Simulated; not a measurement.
Results of a calculation; reference values are marked as such.
Species: Ra3+. Configuration: [Hg] 6p5.

Code: a radial shooting solver on a logarithmic mesh with Libxc functionals. Model: scalar-relativistic Kohn-Sham, LDA (Slater exchange, Perdew-Wang correlation), spin-unpolarised, spherical densities, point nucleus.

Energy parts (hartree):
part                       energy
total                 -24959.6923
kinetic                28871.8185
electron-nucleus      -62732.1572
Hartree                 9323.4805
exchange-correlation    -422.8341

Orbitals (lengths in bohr, moments of r in powers of bohr; <r^-3> diverges for s and p1/2):
orbital,occ.,eigenvalue (hartree),<r^-3>
1s,2,-3828.920,-
2s,2,-704.4591,-
2p,6,-593.6619,39410
3s,2,-175.4170,-
3p,6,-144.3101,9392
3d,10,-115.4928,1084
4s,2,-43.69226,-
4p,6,-33.51683,2409
4d,10,-22.66942,250.6
4f,14,-10.93665,54.36
5s,2,-9.82027,-
5p,6,-6.76996,531.7
5d,10,-3.44483,42.73
6s,2,-2.15834,-
6p,5,-1.44374,84.88

The highest occupied level is 6p at -39.286 eV. For comparison, the ionisation energy in NIST's Atomic Spectra Database is 41 eV (theoretical). In exact Kohn-Sham theory the highest level is minus the ionisation energy, but local and semilocal functionals leave it too shallow, through self-interaction and a potential that decays too fast; potentials with the right tail come closer.

Beside tabulated values, note that spin-unpolarised runs miss the spin-polarisation part of the exchange energy of open shells, and scalar-relativistic runs lack spin-orbit coupling.

Cost: the run behind this took 0.17 s on one thread (processor not recorded).
